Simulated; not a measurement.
Reaction (formal exchange of groups at a Ge–F bond): `[F][GeH]([F])[Cl]` + `C=NCF` → `C=[N][GeH]([F])[Cl]` + difluoromethane

Computed with an electronic-structure code on PBE0-D4/def2-TZVP structures; ΔE is electronic, products minus reactants. CCSD(T)/CBS adds triple-zeta CCSD(T) − MP2 to the extrapolated MP2 energy (def2 sets, frozen cores). This one scheme is used for every species. Functionals use def2-TZVPP. For Ge outer-core shells are correlated without core-valence functions, which leaves a few kJ/mol of doubt a bond. Scalar relativity is left out up to krypton. One conformer a species, not always the lowest.

`[F][GeH]([F])[Cl]`:

Z-matrix (Å, degrees):
```
Ge
F 1 1.713
Cl 1 2.109 2 107.8
F 1 1.713 2 105.2 3 -114.9
H 1 1.520 2 110.6 3 125.7
```

`C=NCF`:

```xyz
8

C     0.049   -0.528   -1.192
N    -0.674   -0.349   -0.177
C    -0.178    0.360    0.939
F     1.124    0.818    0.815
H    -0.366   -1.079   -2.034
H     1.075   -0.160   -1.275
H    -0.213   -0.296    1.814
H    -0.817    1.232    1.112
```

`C=[N][GeH]([F])[Cl]`:

```xyz
8

C     0.981   -1.136   -0.433
N    -0.195   -0.745   -0.657
Ge   -0.902    0.696    0.231
F    -1.215    1.889   -0.973
Cl    0.506    1.580    1.588
H     1.368   -1.998   -0.987
H     1.671   -0.673    0.286
H    -2.213    0.386    0.945
```

`FCF`:

Z-matrix (Å, degrees):
```
C
F 1 1.351
F 1 1.351 2 108.6
H 1 1.093 2 108.8 3 118.2
H 1 1.094 2 108.8 3 -118.2
```

(1) Is it downhill or uphill in electronic energy at CCSD(T)/CBS, and by how much? (Best estimate.)

(2) What do these levels give: B97M-V, PBE0-D4, BHLYP-D4, ωB97X-V, ωB97M-V, r2SCANh, CAM-B3LYP, SCS-MP2/def2-TZVPP, MP2/def2-QZVPP, SCS-MP2/def2-QZVPP, MP2/CBS(def2), CCSD/CBS(def2)? (Best estimate.)

(3) What do rigid-rotor, harmonic-oscillator terms from PBE0-D4/def2-TZVP frequencies (298.15 K, 1 bar) make of the CCSD(T)/CBS value? (An estimate is asked.)

Largest T1 diagnostic among the species: 0.012.

Answers

(1) The calculation gave: Uphill: ΔE = +0.78 eV.

(2) Computed: B97M-V 0.84, PBE0-D4 0.77, BHLYP-D4 0.77, ωB97X-V 0.80, ωB97M-V 0.79, r2SCANh 0.82, CAM-B3LYP 0.83, SCS-MP2/def2-TZVPP 0.79, MP2/def2-QZVPP 0.80, SCS-MP2/def2-QZVPP 0.80, MP2/CBS(def2) 0.79, CCSD/CBS(def2) 0.78 eV.

(3) The calculation gave: ΔZPE = -0.02 eV, ΔH = +0.77 eV, ΔS = 2 J/(mol·K), ΔG = +0.77 eV.

The D4 term adds −0.04 eV with B3LYP and −0.02 eV with PBE0; it sums over pairs of atoms, weighted by their polarisabilities, and B3LYP, whose exchange is more repulsive, gets the larger term. Leaving LDA and LC-ωPBE aside and taking each functional with its dispersion term where it has one, the values, not all of them listed here, spread over 0.08 eV, from BLYP-D4 to B97M-V.

B3LYP here is the variant with VWN-RPA as its local correlation; programs differ in this.

Wall-clock times of runs on species here (5 to 8 atoms): BLYP-D4/def2-TZVPP single point (4 runs), 0.4 to 1.9 s each; PBE0-D4/def2-TZVPP single point (4 runs), 0.45 to 2.9 s each; B97M-V/def2-TZVPP single point (4 runs), 1.3 to 7 s each; MP2/def2-QZVPP single point (3 runs), 11 to 16 s each; PBE0-D4/def2-TZVP relaxation (4 runs), 2.4 to 28 s each; PBE0-D4/def2-TZVP vibrational analysis (4 runs), 7 to 76 s each. They ran on 2 to 4 threads of Arm Neoverse V2 or Intel Xeon 6975P-C (where recorded). Some hosts were shared with other jobs. The program was a development build.
